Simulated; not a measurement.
Starting geometry of a relaxation: Si(Me)3(OH) (intended: SMILES C[Si](C)(C)O), positions of C3 and O5 exchanged.

```xyz
15

C     -0.2275     1.2451    -1.2966
Si    -0.1851     0.0863     0.2202
C     -1.1199     0.6847     1.4301
C      1.6212    -0.1186     0.7992
O     -0.9848    -1.5903    -0.1675
H      0.3295     0.8333    -2.1311
H      0.1994     2.2191    -1.0708
H     -1.2476     1.4066    -1.6327
H     -0.9782    -2.2375     0.7040
H     -0.4599    -2.1043    -0.9667
H     -2.0179    -1.4667    -0.4758
H      2.2375    -0.5744     0.0312
H      2.0736     0.8363     1.0509
H      1.6795    -0.7503     1.6816
H     -0.9199     1.5306     1.8242
```
Charge 0, spin multiplicity 1.

Task: What does the optimisation end at, by PBE/def2-TZVP, restricted?

Result: After 43 energy evaluations the energy has fallen by 206.7 kcal/mol and it ends as a complex of C3H8Si + H2O (closest contact C3···H11 2.4 Å), SMILES C=[Si](C)C.O. Against the start: No longer counted as bonds: Si2–O5 (1.90 → 3.10 Å), O5–H9 (1.09 → 3.74 Å). Newly counted as bonds: C3–H9 (3.01 → 1.09 Å). The end point (C1): minimum of the loosely bound pieces.

Final geometry:
```xyz
15

C     -0.1395     1.4834    -1.2647
Si     0.0852     0.5085     0.3137
C     -1.2020     0.2205     1.4167
C      1.8044    -0.1801     0.5820
O     -1.1012    -2.0395    -0.9834
H      0.0264     0.8324    -2.1358
H      0.5743     2.3182    -1.3248
H     -1.1581     1.8890    -1.3234
H     -1.0571    -0.3302     2.3482
H     -0.7762    -2.8776    -0.6137
H     -1.3453    -1.5042    -0.1914
H      2.0784    -0.8560    -0.2416
H      2.5533     0.6253     0.6147
H      1.8540    -0.7379     1.5267
H     -2.1966     0.6481     1.2768
```

Another start of this set ends 66.8 kcal/mol lower at this level (the intended structure, SMILES C[Si](C)(C)O; Cs). Distances between the pieces and their soft modes are only loosely converged. Bonds are judged by distance (1.2 times the sum of covalent radii, 1.32 for bridging hydrogen, 1.5 where pieces are held stiffly; atoms across a flat four-ring of two O, N, S or halogen bridges, and doubly bridged s-block atoms, are not joined).
